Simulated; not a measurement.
Values are calculated unless marked as measured or tabulated.
No+, configuration [Rn] 5f14 7f1 (not the ground configuration).

Code: a radial shooting solver on a logarithmic mesh with Libxc functionals. Model: scalar-relativistic Kohn-Sham, PBEsol, spin-polarised, spherical densities, point nucleus; open shells are filled with parallel spins first (spin-orbit coupling, left out, can overturn this in heavy ions).

Energy parts (eV):
total: -995485.84
kinetic: 1238901.36
electron-nucleus: -2582724.90
Hartree: 363675.38
exchange-correlation: -15337.68

Orbitals (lengths in bohr, moments of r in powers of bohr; r(max) is where P^2 peaks):
orbital	occ.	eigenvalue (eV)	<1/r>	<r^2>	r(max)
1s down	1	-150440.9	151.4	0.0001915	0.006598
1s up	1	-150440.9	151.4	0.0001915	0.006598
2s down	1	-29318.79	35.67	0.002824	0.04073
2s up	1	-29318.79	35.67	0.002824	0.04073
2p down	3	-23263.00	27.62	0.002707	0.03613
2p up	3	-23263.00	27.62	0.002707	0.03613
3s down	1	-7642.127	12.95	0.01818	0.1164
3s up	1	-7642.127	12.95	0.01818	0.1164
3p down	3	-6002.229	10.75	0.02052	0.1221
3p up	3	-6002.229	10.75	0.02052	0.1221
3d down	5	-4819.350	9.831	0.01727	0.1004
3d up	5	-4819.350	9.831	0.01727	0.1004
4s down	1	-2064.763	5.674	0.08217	0.2580
4s up	1	-2064.763	5.674	0.08217	0.2580
4p down	3	-1532.562	4.812	0.09946	0.2816
4p up	3	-1532.562	4.812	0.09946	0.2816
4d down	5	-1081.851	4.336	0.1074	0.2840
4d up	5	-1081.850	4.336	0.1074	0.2840
4f down	7	-631.7851	3.996	0.1006	0.2420
4f up	7	-631.7851	3.996	0.1006	0.2420
5s down	1	-486.6628	2.638	0.3315	0.5226
5s up	1	-486.6627	2.638	0.3315	0.5226
5p down	3	-315.0373	2.218	0.4332	0.5884
5p up	3	-315.0371	2.218	0.4332	0.5884
5d down	5	-159.2570	1.865	0.5828	0.6545
5d up	5	-159.2568	1.865	0.5828	0.6545
6s down	1	-77.0548	1.107	1.619	1.094
6s up	1	-77.0546	1.107	1.619	1.094
6p up	3	-38.5334	0.8320	2.714	1.351
6p down	3	-38.5282	0.8322	2.712	1.351
5f up	7	-18.6448	1.284	1.358	0.7853
5f down	7	-18.6434	1.284	1.356	0.7853
7f up	1	-1.8394	0.08680	249.4	16.17

The highest occupied level is 7f up at -1.839 eV. The density falls to 0.001 e/bohr^3 at r = 3.47 bohr.

Run time: the run behind this took 0.5 s on one thread (processor not recorded).
